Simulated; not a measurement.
One composition, many first guesses: C2H9NSi, drawn as CNC[SiH3]. Multiplicity 1 throughout.

Atoms are numbered as in this geometry, which each start damages in one way:

```xyz
13

C      1.2457     1.1917     0.2978
N      1.1946    -0.2220    -0.0831
C      0.0135    -0.8976     0.4736
Si    -1.5637    -0.5292    -0.4909
H      2.1793     1.6428    -0.0989
H      1.2593     1.2966     1.4039
H      0.3833     1.7511    -0.1228
H      1.1828    -0.2912    -1.1277
H      0.1813    -1.9936     0.4273
H     -0.1331    -0.6315     1.5430
H     -2.6596    -1.3495     0.0453
H     -1.3605    -0.8576    -1.9096
H     -1.9229     0.8900    -0.3579
```
Charge 0, spin multiplicity 1.

Level of theory: PBE/def2-TZVP, restricted as run.

ΔE is the electronic energy of the final structure above the lowest one found. Bonds are judged by distance (1.2 times the sum of covalent radii, 1.32 for bridging hydrogen, 1.5 where pieces are held stiffly; atoms across a flat four-ring of two O, N, S or halogen bridges, and doubly bridged s-block atoms, are not joined). These are local relaxations, not a global search.

```
                               start  first stationary point  final structure  point group  ΔE (kcal/mol)
-  ---------------------------------  ----------------------  ---------------  -----------  -------------
A     bond C3-H10 stretched by 0.9 A                 minimum       same bonds           C1           21.0
B     all coordinates scaled by 0.85                 minimum       same bonds           C1           21.0
C  positions of C1 and Si4 exchanged                 minimum        CCN[SiH3]           C1            0.0
D   positions of N2 and C3 exchanged                 minimum              [?]           C1            [?]
E     all coordinates scaled by 1.20                 minimum       same bonds           C1           21.0
```

Task: Estimate the withheld entries.

Result: 
- D, ΔE (kcal/mol): 68.6
- D, final structure: lost C–N, N–H, C–Si, C–H …; formed C–C, N–Si, N–H, N–H … (bonds: 1 C–C, 4 C–H, 1 C–N, 2 H–N, 3 H–Si, 1 N–Si)
